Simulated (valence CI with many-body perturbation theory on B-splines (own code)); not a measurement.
Values are calculated unless marked as measured or tabulated.
**Og¹³⁺: input, log and results**

The program does CI of the valence electrons with many-body perturbation theory for a frozen closed Dirac-Fock core.

Command, and the settings that its task file holds:

```sh
python run_cv.py task.json out
```

```
atom Og  Z=118  mass_number=295  rms_radius_fm=6.1352
core [Rn] 5f14
valence 6d6
avg = 1
basis = S
breit = 1
cap = 10000
capref = 1200
cscale = 1
de = 0.0
dress = 0
eps = 2e-08
extrap = 1
h = 0.27
hh = 1
l2 = 3
lcore = 6
maxit = 60
n2 = 5
natural = 1
nlev = 20
nno = [3, 3, 3, 3, 1]
nroot = 26
nsp = [3, 3, 2, 2, 0]
pt2 = 1
qed = 1
rpa = 1
s1 = 1
s2 = 1
s3 = 1
screen = 1
tol = 2e-05
whole = 1
```

Task: What became of the run, and why?

Result: It gave no result: the electrons of core and valence do not add up to the charge. The program said: "core and valence hold 106 electrons, the ion has 105".
